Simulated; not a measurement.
Reactions of AlH₈NSi₂ (`[AlH2][N]([SiH3])[SiH3]`).

Computed with an electronic-structure code on PBE0-D4/def2-TZVP structures; ΔE is electronic, products minus reactants. CCSD(T)/CBS adds triple-zeta CCSD(T) − MP2 to the extrapolated MP2 energy (def2 sets, frozen cores). This one scheme is used for every species. Functionals use def2-TZVPP. One conformer a species, not always the lowest. Close contacts that the SMILES don't draw, and that count in the energies: S···Al 2.50 Å in `[AlH2][O]CS[SiH3]`.

| reaction | ωB97X-V (eV) | MP2/CBS(def2) (eV) | CCSD(T)/CBS(def2) (eV) |
| --- | --- | --- | --- |
| `[AlH2][N]([SiH3])[SiH3]` + `BC[SiH2]S` → `BC[SiH2]S[SiH3]` + `[AlH2][NH][SiH3]` | -0.11 | -0.14 | -0.10 |
| `[AlH2][N]([SiH3])[SiH3]` + `C=N` → `C=[N][AlH2]` + `[SiH3]N[SiH3]` | 0.25 | 0.30 | 0.31 |
| `[AlH2][N]([SiH3])[SiH3]` + `COC=O` → `O=COC[SiH3]` + `[AlH2][NH][SiH3]` | 0.73 | 0.81 | 0.77 |
| `[AlH2][N]([SiH3])[SiH3]` + `BNCC` → `BN([SiH3])CC` + `[AlH2][NH][SiH3]` | 0.20 | 0.19 | 0.20 |
| `[AlH2][N]([SiH3])[SiH3]` + `C[SiH](N)Cl` → `C[SiH](Cl)[NH][AlH2]` + `[SiH3]N[SiH3]` | 0.00 | 0.02 | 0.01 |
| `[AlH2][N]([SiH3])[SiH3]` + `O[SiH](O)[SiH3]` → `O[SiH]([SiH3])O[SiH3]` + `[AlH2][NH][SiH3]` | -0.51 | -0.48 | -0.49 |
| `[AlH2][N]([SiH3])[SiH3]` + `OCS[SiH3]` → `[AlH2][O]CS[SiH3]` + `[SiH3]N[SiH3]` | -0.57 | -0.56 | -0.54 |
| `[AlH2][N]([SiH3])[SiH3]` + `N[SiH2]O[SiH3]` → `[AlH2][NH][SiH2]O[SiH3]` + `[SiH3]N[SiH3]` | -0.01 | 0.02 | 0.01 |
| `[AlH2][N]([SiH3])[SiH3]` + `NB(O)O` → `NB(O)O[SiH3]` + `[AlH2][NH][SiH3]` | -0.41 | -0.37 | -0.38 |
| `[AlH2][N]([SiH3])[SiH3]` + `COB(O)F` → `COB(F)O[SiH3]` + `[AlH2][NH][SiH3]` | -0.39 | -0.35 | -0.37 |

Largest T1 diagnostic: 0.015, for `O=COC[SiH3]`.

Wall times of runs on species here (5 to 15 atoms): PBE0-D4/def2-TZVPP single point (23 runs), 0.8 to 10 s each on 2 to 4 threads; PBE0-D4/def2-TZVP vibrational analysis (19 runs), 11 s to 7.2 min each on 2 to 4 threads, plus one NVIDIA H100 GPU for 3 of the runs. They ran on various AMD EPYC, Arm Neoverse and Intel Xeon processors (where recorded). Some hosts and some GPUs were shared, so the times are rough. The program was a development build.
